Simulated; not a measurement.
Reactions of CH10B2Si2 (`B[SiH2]B(C)[SiH3]`).

Calculated with an electronic-structure code (gas phase, PBE0-D4/def2-TZVP geometries, no zero-point term in ΔE). CCSD(T)/CBS adds triple-zeta CCSD(T) − MP2 to the extrapolated MP2 energy (def2 sets, frozen cores). This one scheme is used for every species, atoms too. DFT in def2-TZVPP. B3LYP here is the variant with VWN-RPA as its local correlation; programs differ in this. No spin–orbit coupling; open shells (•) take unrestricted orbitals. Spin–orbit coupling would lower the free atoms: a little for B, C, Si. For Br, Se outer-core shells are correlated without core-valence functions, so the limit isn't a true one: a few kJ/mol of doubt a bond, and 10 to 20 or more in all where bonds break to atoms. Scalar relativity is left out up to krypton. Each species was taken in one conformer, which may not be the lowest. Close contacts that the SMILES don't draw, and that count in the energies: Cl···B 2.25 Å in `B[SiH2][SiH](C)Cl`; H···B 1.31 Å in `B[Si](B)(C)[SiH3]`.

```json
{"reaction": "`B[SiH2]B(C)[SiH3]` + `CCN[SiH2]Cl` → `BN(CC)[SiH2]Cl` + `CB([SiH3])[SiH3]`", "CCSD(T)/CBS(def2) (eV)": "-1.57"}
{"reaction": "`B[SiH2]B(C)[SiH3]` + `C=N[SiH](C)Cl` → `B[SiH2][SiH](C)Cl` + `C=NB(C)[SiH3]`", "CCSD(T)/CBS(def2) (eV)": "-0.73"}
{"reaction": "`B[SiH2]B(C)[SiH3]` → `B[Si](B)(C)[SiH3]`", "CCSD(T)/CBS(def2) (eV)": "?"}
{"reaction": "`B[SiH2]B(C)[SiH3]` → 2 B• + C• + 10 H• + 2 Si•", "CCSD(T)/CBS(def2) (eV)": "?"}
{"reaction": "`B[SiH2]B(C)[SiH3]` + `O[SiH2]F` → `BO[SiH2]F` + `CB([SiH3])[SiH3]`", "CCSD(T)/CBS(def2) (eV)": "?"}
{"reaction": "`B[SiH2]B(C)[SiH3]` + `OBF` → `B[SiH2]OBF` + `CB[SiH3]`", "CCSD(T)/CBS(def2) (eV)": "-0.88"}
{"reaction": "`B[SiH2]B(C)[SiH3]` + `C[SiH2]BO` → `CB(O)[SiH3]` + `B[SiH2]B[SiH2]C`", "CCSD(T)/CBS(def2) (eV)": "-0.05"}
{"reaction": "`B[SiH2]B(C)[SiH3]` + HBr → `B[SiH2]Br` + `CB[SiH3]`", "CCSD(T)/CBS(def2) (eV)": "-0.99"}
{"reaction": "`B[SiH2]B(C)[SiH3]` + `[CH3][AlH][CH2]F` → `B[SiH2][CH2][AlH][CH3]` + `CB(F)[SiH3]`", "CCSD(T)/CBS(def2) (eV)": "-2.87"}
{"reaction": "`B[SiH2]B(C)[SiH3]` + H₂Se → `B[SeH]` + `CB([SiH3])[SiH3]`", "CCSD(T)/CBS(def2) (eV)": "-1.12"}
```

Q: Fill in the missing values. (Best estimate.)

A: Computed: `B[SiH2]B(C)[SiH3]` → `B[Si](B)(C)[SiH3]`: -0.42 eV; `B[SiH2]B(C)[SiH3]` → 2 B• + C• + 10 H• + 2 Si•: +50.59 eV; `B[SiH2]B(C)[SiH3]` + `O[SiH2]F` → `BO[SiH2]F` + `CB([SiH3])[SiH3]`: -1.51 eV.

Largest T1 diagnostic: 0.015, for `C=NB(C)[SiH3]`.

Wall times of runs on species here (2 to 15 atoms): PBE0-D4/def2-TZVPP single point (23 runs), 0.5 to 5.5 s each on 2 to 4 threads, plus one NVIDIA H100 GPU for 2 of the runs; PBE0-D4/def2-TZVP relaxation (23 runs), 2.5 to 88 s each on 2 to 4 threads, plus one NVIDIA H100 GPU for 2 of the runs; PBE0-D4/def2-TZVP vibrational analysis (16 runs), 3.5 s to 3.2 min each on 2 to 4 threads, plus one NVIDIA H100 GPU for one of the runs; CCSD(T)/def2-TZVPP single point (23 runs), 0.89 s to 20 min each on 2 to 4 threads, plus one NVIDIA H100 GPU for 2 of the runs. They ran on various AMD EPYC, Arm Neoverse and Intel Xeon processors (where recorded). Some hosts and some GPUs were shared, and the program was a development build.
